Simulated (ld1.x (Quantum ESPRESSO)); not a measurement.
**Building the PAW potential for Li (Z = 3) (PBE, scalar-relativistic).**

Input for ld1.x (Quantum ESPRESSO) 7.5:

```
&input
   title='Li', zed=3., rel=1, dft='PBE', iswitch=3,
   config='[He] 2s0 2p1',
   nld=2, rlderiv=4.90, eminld=-6.0, emaxld=5.0, deld=0.02
 /
 &inputp
   pseudotype=3, lpaw=.true., tm=.true., lloc=-1, rcloc=4.30,
   nlcc=.false.,
   which_augfun='PSQ', rmatch_augfun_nc=.true.,
   file_pseudopw='Li.UPF', file_wfcaegen='ae.wfc', file_wfcncgen='nc.wfc', file_beta='beta', file_chi='chi', file_wfcusgen='us.wfc'
 /
4
1S  1  0   2.00   0.00  1.05  1.25  0.0
2S  2  0   0.00   0.00  1.05  1.25  0.0
2P  2  1   1.00   0.00  3.50  4.50  0.0
2P  2  1   0.00   1.15  3.50  4.50  0.0
 &test
   configts(1)='1s2 2s0 2p1'
 /
```

Command:

```bash
ld1.x < Li.in > Li.out
```

Output (shortened: banner, matrices, multipoles, cross overlaps and the repeated all-electron block are left out):

```
[... start of the log left out ...]
     Eh   =       7.790824 Ry,       3.895412 Ha,     105.999560 eV
     Exc  =      -3.511774 Ry,      -1.755887 Ha,     -47.780121 eV

     normalization and overlap integrals

     s(1S/1S) =  1.000000  <r> =   0.5806  <r2> =    0.4633  r(max) =   0.3593
     s(2S/2S) =  1.000000  <r> =   3.8876  <r2> =   18.0146  r(max) =   3.1233
     s(2P/2P) =  1.000000  <r> =   4.8805  <r2> =   29.2467  r(max) =   3.8628

     ------------------------ End of All-electron run ------------------------

     --------------------- Generating PAW atomic setup --------------------

      Generating local potential from pseudized AE potential:
      Matching radius rcloc =   4.3000

      Local pseudo, rcloc= 4.269 Estimated cut-off energy=     3.42 Ry

      Computing core charge for PAW:
      Integrated core pseudo-charge :   0.00
      Wfc-us  1S rcutus= 1.254  Estimated cut-off energy=    32.95 Ry
      Wfc-us  2S rcutus= 1.254  Estimated cut-off energy=    71.88 Ry
      Wfc-us  2P rcutus= 4.488  Estimated cut-off energy=     3.78 Ry
      Wfc-us  2P rcutus= 4.488  Estimated cut-off energy=     4.29 Ry

     Required augmentation: PSQ   radius:    4.500000

     Q pseudized with Bessel functions
     Expected ecutrho=     271.0948 due to l1=  0   l2=  1

 %%%%%%%%%%%%%%%%%%%%%%%%%%%%%%%%%%%%%%%%%%%%%%%%%%%%%%%%%%%%%%%%%%%%%%%%%%%%%%
     Error in routine new_paw_hamiltonian (1):
     negative rho
 %%%%%%%%%%%%%%%%%%%%%%%%%%%%%%%%%%%%%%%%%%%%%%%%%%%%%%%%%%%%%%%%%%%%%%%%%%%%%%

     stopping ...
```

The run stopped because the spherical valence density built from the smooth waves and the augmentation charge turned negative at some radius.

The run took about 0.61 s on one core of a shared server CPU.
